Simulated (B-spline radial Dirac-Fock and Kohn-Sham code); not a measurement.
## Compton profile of Mt¹⁰⁰⁺

System: the Mt¹⁰⁰⁺ ion in the configuration [He] 2s2 2p5 (predicted ground configuration).

The computed values come from an atomic code on a B-spline grid: the impulse approximation on Dirac-Fock orbitals of the configuration average with a finite nucleus. pz is in atomic units of momentum; subshell profiles are per electron, for a selection of subshells; open shells are spread over both j values by their weights.

```tsv
pz	J total	J 1s1/2	J 2p1/2	J 2p3/2
0	0.1064	0.00549	0.00922	0.0121
1.8	0.1062	0.00548	0.00922	0.0121
2	0.1061	0.00548	0.00922	0.0121
2.5	0.1060	0.00548	0.00922	0.0121
3	0.1058	0.00548	0.00922	0.0121
4	0.1053	0.00547	0.00922	0.0121
5	0.1047	0.00546	0.00922	0.0121
7	0.1031	0.00544	0.00921	0.0121
10	0.09965	0.00540	0.00918	0.0120
15	0.09167	0.00529	0.00903	0.0116
20	0.08152	0.00514	0.00871	0.0108
30	0.05915	0.00476	0.00748	0.00820
40	0.04008	0.00430	0.00581	0.00536
60	0.01856	0.00330	0.00292	0.00182
100	0.006072	0.00173	0.000663	0.000205
```

J(0) = 0.1064. The 2p3/2 subshell gives the largest part, 38 %.

Mean momentum ⟨p⟩ by subshell (a.u.): 1s1/2 163, 2s1/2 58.6, 2p1/2 74.5, 2p3/2 51.9.
